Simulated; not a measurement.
# Which is lower?

The two ends of one reaction step of CH7FGaN, closed shell (PBE0-D4/def2-TZVP).

A:

Ga1  (-0.086, -0.592, -0.011)
H2  (1.644, 1.548, 1.549)
C3  (0.097, 0.429, -1.654)
N4  (-1.498, -0.823, 1.086)
H5  (1.942, 0.863, 1.512)
F6  (1.312, -1.511, 0.563)
H7  (0.931, 1.125, -1.560)
H8  (-0.810, 0.989, -1.882)
H9  (0.313, -0.246, -2.484)
H10  (-1.448, -1.387, 1.917)
H11  (-2.398, -0.394, 0.963)
(Å)

B:

```
11
angstrom
Ga -0.2188 0.2149 0.3245
H 0.7958 0.7179 1.4383
C 0.0100 0.5140 -1.5907
N -1.6615 -0.6312 1.0178
H 2.1889 -0.0678 1.2554
F 2.8750 -0.6419 0.9843
H 0.9584 0.0834 -1.9188
H 0.0420 1.5840 -1.8072
H -0.7992 0.0655 -2.1680
H -1.7853 -0.8153 1.9985
H -2.4053 -1.0235 0.4660
```

Basis: def2-TZVPP; cores frozen in the correlated methods. Filled d shells of the heavier atoms are correlated. The def2 sets are not built for correlating such inner shells, so the correlated values are less sure here. B3LYP uses VWN-RPA correlation.

Problem. Which structure is lower at CCSD(T), and by how much? (Judge from chemistry; the value comes from the calculation.)

Solution. By the calculation: A, by 68.2 kJ/mol (electronic energy, against the other). By their contacts, A is a complex of CH₅FGaN ([CH3][Ga]([NH2])[F]) + H₂ and B is a complex of CH₆GaN ([CH3][GaH][NH2]) + HF.

All methods give the same order:

```csv
method,E(B) − E(A) (kJ/mol)
SPW92,45.9
PBE-D4,59.2
BLYP-D4,69.0
r2SCAN-D4,71.4
B97M-V,63.3
PBE0-D4,59.1
B3LYP-D4,67.8
r2SCAN0-D4,68.2
BHLYP-D4,70.0
CAM-B3LYP-D4,68.5
wB97X-V,70.9
wB97M-V,67.8
B2PLYP,70.5
PBE-QIDH,64.9
RPA on PBE,68.9
HF,77.6
MP2,72.0
CCSD,68.0
CCSD(T),68.2
```

T1 diagnostic: at most 0.013.

Labels in which every atom is bracketed show which atoms are joined, not bond orders.

For scale, one of the runs: CCSD(T)/def2-TZVPP, 239 basis functions, launched by `dft run in.yaml --threads 8 --pin off --events-out ev --progress --plain --max-ram 19148MiB`. The run took 20 s on 8 CPU threads of an Intel Xeon 6975P-C (shared host), with 5.3 GiB of host memory at its peak.
